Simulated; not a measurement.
The fermium ion Fm+, 99 electrons, occupied as [Rn] 5f12 7s1.

Calculated with a radial shooting solver on a logarithmic mesh with Libxc functionals: scalar-relativistic Kohn-Sham, PBE, spin-unpolarised, spherical densities, point nucleus.

Energy parts (eV):
total: -945144.07
kinetic: 1161647.96
electron-nucleus: -2438549.20
Hartree: 346744.75
exchange-correlation: -14987.59

Orbitals (lengths in bohr, moments of r in powers of bohr; <r^-3> diverges for s and p1/2; r(max) is where P^2 peaks):
orbital  occ.  eigenvalue (eV)  <r^-3>       <r^4>   <1/r>    r(max)
1s          2        -143000.8       -   1.227e-07   145.0  0.006887
2s          2        -27635.57       -  0.00001610   34.17   0.04214
2p          6        -22150.44   68440  0.00001625   26.91   0.03708
3s          2        -7161.389       -   0.0005670   12.46    0.1201
3p          6        -5669.656   17170   0.0007309   10.45    0.1253
3d         10        -4552.729    1750   0.0005720   9.593    0.1029
4s          2        -1913.831       -     0.01099   5.454    0.2665
4p          6        -1429.105    4716     0.01610   4.666    0.2895
4d         10        -1003.531   445.4     0.01977   4.208    0.2919
4f         14        -573.1289   102.7     0.02008   3.869    0.2497
5s          2        -444.0441       -      0.1788   2.523    0.5423
5p          6        -288.9010    1217      0.3066   2.135    0.6084
5d         10        -143.3026   96.44      0.5924   1.793    0.6781
5f         12         -11.7975   11.33       5.887   1.210    0.8248
6s          2         -66.9399       -       4.439   1.062     1.138
6p          6         -31.7531   175.8       13.06  0.8045     1.396
6d          0          -6.2195   4.091       239.3  0.4227     2.228
7s          1          -9.5690       -       285.8  0.3565     3.016
7p          0          -5.1395   13.64        1149  0.2479     4.303

The highest occupied level is 7s at -9.569 eV. For comparison, the ionisation energy in NIST's Atomic Spectra Database is 12.4 eV (semi-empirical). In exact Kohn-Sham theory the highest level is minus the ionisation energy, but local and semilocal functionals leave it too shallow, through self-interaction and a potential that decays too fast; potentials with the right tail come closer. The density falls to 0.001 e/bohr^3 at r = 4.34 bohr. Summed over all electrons, <r^2> = 67.02 bohr^2, which gives a Langevin (diamagnetic) susceptibility term of -53.1 x 10^-6 cm^3/mol.

Beside tabulated values, note that spin-unpolarised runs miss the spin-polarisation part of the exchange energy of open shells, and scalar-relativistic runs lack spin-orbit coupling.

The run behind this took 0.21 s of wall time on one thread (processor not recorded).
